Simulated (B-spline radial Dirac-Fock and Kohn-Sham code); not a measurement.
X-ray lines that fill the M3 vacancy in Lr⁷⁺

System: lawrencium as Lr⁷⁺, configuration [Rn] 5f10.

Input of the calculation (task.json; shells as n, l, electrons):

```json
{"items": [{
  "Z": 103,
  "q": 7,
  "cfg": [[1, 0, 2], [2, 0, 2], [2, 1, 6], [3, 0, 2], [3, 1, 6], [3, 2, 10], [4, 0, 2], [4, 1, 6], [4, 2, 10], [4, 3, 14], [5, 0, 2], [5, 1, 6], [5, 2, 10], [5, 3, 10], [6, 0, 2], [6, 1, 6]],
  "A": 266,
  "rrms": 5.9465,
  "do": ["binding", "quiet", "decay"],
  "holes": ["K", "L1", "L2", "L3", "M1", "M2", "M3", "M4", "M5", "N1", "N2", "N3", "N4", "N5", "N6", "N7"]
}]}
```

Launch: `python xray_run.py task.json out`

Model: independent-particle rates on relativistic LDA orbitals of the hole state (multipoles up to L = 3, Coulomb Auger matrix elements, transition energies from Dirac-Fock). Program: a radial atomic solver.

```csv
line,multipole,energy (eV),width (meV),share (%)
M3-M4,E1,692.2,0.203,0.0733
M3-M5,E1,991.0,5.84,2.10
M3-N1,E1,3685.8,45.0,16.2
M3-N2,E2,3898.3,0.173,0.0624
M3-N3,E2,4345.2,0.151,0.0542
M3-N4,E1,4676.3,20.0,7.19
Mγ,E1,4754.2,145,52.1
M3-N6,E2,5191.5,0.461,0.166
M3-N7,E2,5212.9,2.75,0.992
M3-O1,E1,5353.5,12.2,4.41
M3-O2,E2,5444.8,0.0441,0.0159
M3-O3,E2,5562.6,0.0470,0.0169
M3-O4,E1,5698.5,5.05,1.82
M3-O5,E1,5716.3,37.8,13.6
M3-P1,E1,5813.4,2.87,1.03
M3-O7,E2,5872.5,0.226,0.0813
```

The listed lines hold 100.0 % of the radiative rate. The radiative width is 0.278 eV in the length form and 0.277 eV in the velocity form; the two differ because the transition energies are not eigenvalue differences of the potential that gave the orbitals.
